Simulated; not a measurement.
The numbers below are computed, except where a source is named.
Initial-state core-level shifts of the dubnium ion Db+ when its valence configuration changes from [Rn] 5f14 6d2 7s2. Level of theory: scalar-relativistic Kohn-Sham, PBE, spin-polarised, spherical densities, finite nucleus; open shells are filled with parallel spins first (spin-orbit coupling, left out, can overturn this in heavy ions); Fermi nuclear charge, rms radius 5.96 fm (estimated from 0.836 A^(1/3) + 0.57 fm) (a radial shooting solver on a logarithmic mesh with Libxc functionals). Shifts are changes of the shell-averaged eigenvalues in eV (positive: less bound); the change of the density at the nucleus, which sets a Mossbauer isomer shift, is in e/bohr^3, on a base of 2.137e+07.

\begin{tabular}{lrrrrr}
valence & 3d & 4s & 4p & 4f & density at nucleus \\ \hline
5f14 6d2 7s1 7p1 & -1.753 & -1.758 & -1.758 & -1.757 & -655 \\
5f12 6d4 7s2 & -15.399 & -15.167 & -15.095 & -15.217 & +868 \\
5f13 6d2 7s2 7p1 & -11.375 & -11.256 & -11.223 & -11.279 & +605 \\
5f13 6d3 7s2 & -7.601 & -7.500 & -7.468 & -7.526 & +431 \\
5f14 7s2 7p2 & -7.292 & -7.259 & -7.259 & -7.255 & +323 \\
5f14 6d3 7s1 & +1.683 & +1.669 & +1.669 & +1.668 & -719 \\
5f14 6d1 7s2 7p1 & -3.627 & -3.613 & -3.613 & -3.611 & +159 \\
5f13 6d2 7p3 & -14.764 & -14.654 & -14.621 & -14.675 & -1051 \\
5f14 7s1 7p3 & -8.854 & -8.826 & -8.825 & -8.820 & -517 \\
\end{tabular}

Cost: 10 timed runs behind this took 0.35 to 0.45 s of wall time each (median 0.42 s), on one thread of Intel Xeon Platinum 8488C. The hosts were shared with other jobs.
